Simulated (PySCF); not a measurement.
# How the electrostatic solvation energy scales with the dielectric constant

System: Cl2Y (SMILES [Cl][Y+][Cl]), charge +1, singlet, at a GFN2-xTB geometry (such geometries of metal compounds can be far from the true shape) (the multiplicity is a formal guess) (core potentials on Y). Level: HF/def2-SVP in PySCF. Sums are taken with unrounded values, so a last digit can differ.

IEF-PCM at a fixed geometry gives E(solvent) - E(gas) = -114.65 kcal/mol in water (ε = 78.3553). Other solvents: acetonitrile (ε = 35.688), chloroform (ε = 4.7113), n-hexane (ε = 1.8819).

Question: Estimate the other solvents by scaling with f(ε) = 1 - 1/ε (Born, for a charge).

Answer: f = 0.9872 for water; each estimate is -114.65 × f(ε)/0.9872.
| solvent | f(ε) | estimate (kcal/mol) | IEF-PCM run (kcal/mol) |
|---|---|---|---|
| acetonitrile | 0.9720 | -112.88 | -112.36 |
| chloroform | 0.7877 | -91.48 | -86.47 |
| n-hexane | 0.4686 | -54.42 | -47.78 |
A sphere with this energy has the Born radius q²f/(2|ΔE|) = 1.43 Å. Cavity and dispersion terms are in neither column.
